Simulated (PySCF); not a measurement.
These are PySCF with r2SCAN-D4/def2-TZVP values and carry that method's errors. Isolated molecules, 0 K electronic values unless said otherwise. One relaxed conformer stands for a flexible species; it need not be the lowest. Delta-SCF ions had no search for a lower state. 

Reference species (SMILES): `[SiH3][Si](=O)[SiH3]` (neutral, multiplicity 1).

```
Quantity                                  Result
--------------------------------------  --------
vertical ionisation energy (Delta-SCF)   8.96 eV
HOMO                                    -6.28 eV
LUMO                                    -3.32 eV
```

After one change: the vertical ionisation energy (Delta-SCF) decreases by 1.10 eV; the HOMO goes up by 0.82 eV; the LUMO rises by 0.65 eV.

**Question.** Which change was made? The new species is one of these.
A. `O/[SiH]=[SiH]/[SiH3]` (H–O–Si–Si torsion 22°)
B. `O[Si](=[SiH2])[SiH3]` (H–O–Si–Si torsion 29°)
C. `O1[SiH2][SiH2][SiH2]1`
D. `O=[SiH][SiH2][SiH3]` (O–Si–Si–Si torsion 8°)

**Answer.** A, `O/[SiH]=[SiH]/[SiH3]` (H–O–Si–Si torsion 22°)
